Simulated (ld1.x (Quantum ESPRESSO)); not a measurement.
What the settings do to the RRKJ potential of astatine

Base potential:

| Item | Value |
| --- | --- |
| Element | astatine |
| Generator | ld1.x (Quantum ESPRESSO) 7.5 |
| Type | norm-conserving RRKJ (Kleinman–Bylander form) |
| Functional | PBE |
| Relativity | scalar-relativistic |
| Frozen core | [Xe] 4f14 |
| Valence charge | 17 |
| Reference configuration | 5d10 6s2 6p5 |
| Partial waves | 6s (bound): rc 1.55 bohr; 6p (bound): rc 1.80 bohr; 5d (bound): rc 1.10 bohr |
| Local potential | the d channel |
| Core correction | a·sin(br)/r model core inside 0.60 bohr |
| rho0 | 0.001 |

Cutoffs, loose and tight: the cutoffs (Ry, on a coarse ladder) from which the occupation-weighted sum of valence levels, in a spherical-Bessel basis at the reference potential, stays within 10 and 1 mRy of its value at 400 Ry. They do not see the model core or the augmentation charge, which bear on the density cutoff. Test errors are all-electron minus pseudo excitation energies from the reference, over the configurations 5d10 6s2 6p4; 5d10 6s2 6p3; 5d10 6s2 6p2; 5d10 6s1 6p5; 5d10 6s2 6p1; 5d10 6s1 6p6; 5d9 6s2 6p5. A dash means not determined; rows that change the core or the reference have their own tests. The largest error is taken over the tests solved by every variant that gives reliable tests at all: 5d10 6s1 6p5; 5d10 6s1 6p6; 5d10 6s2 6p3; 5d10 6s2 6p4.

A true bound ghost makes a file unfit for plane-wave use even where its test errors are small: the radial tests pick states by their node count and pass the ghost by. Where a test does run into it, the solver fails or the error is huge.

```csv
change,outcome,"cutoff, loose","cutoff, tight",bound ghosts,largest test error (meV)
base,generated,110 Ry,160 Ry,"s, p",-46
wave 5d (bound): rc 1.10 bohr becomes 5d (bound): rc 0.78 bohr,failed: run_pseudo: Errors in PS-KS equation,–,–,–,–
"type PAW; waves now 6s (bound): rcut 1.35, rcutus 1.55 bohr; 6s channel at -0.9 Ry: rcut 1.35, rcutus 1.55 bohr; 6p (bound): rcut 1.55, rcutus 1.80 bohr; 6p channel at 3.4 Ry: rcut 1.55, rcutus 1.80 bohr; 5d (bound): rcut 0.95, rcutus 1.10 bohr; 5d channel at -1.4 Ry: rcut 0.95, rcutus 1.10 bohr; local potential all-electron potential smoothed inside 1.65 bohr (lloc = -1); augmentation BESSEL, radius 1.00 bohr; rho0 0",failed: new_paw_hamiltonian: negative rho,–,–,–,–
core correction a·sin(br)/r model core inside 0.78 bohr,generated,110 Ry,160 Ry,"s, p",-46
local potential the s channel,generated,140 Ry,230 Ry,none,-6.2
functional PBEsol,generated,110 Ry,140 Ry,"s, p",-45
```

What comes out with this change to the base: all radii but the core radius scaled by about 1.03 (s 1.60, p 1.86, d 1.14 bohr)?

outcome: generated; cutoff, loose: 110 Ry; cutoff, tight: 140 Ry; bound ghosts: s, p; largest test error (meV): -32.

What comes out with this change to the base: wave 6p (bound): rc 1.80 bohr becomes 6p (bound): rc 2.28 bohr?

outcome: failed: compute_phi: phi has nodes before r_c. Cause: the RRKJ expansion in Bessel functions gave a pseudo-wave with a node inside its radius.

What comes out with this change to the base: reference 5d10 6s1.75 6p5.25?

outcome: generated; cutoff, loose: 110 Ry; cutoff, tight: 160 Ry; bound ghosts: s, p; largest test error (meV): -454.

Time and hardware: 9 timed runs behind this (3 unconverged or failed) lasted 0.11 to 2.7 s of wall time each (median 1.6 s), on one thread (processor not recorded).
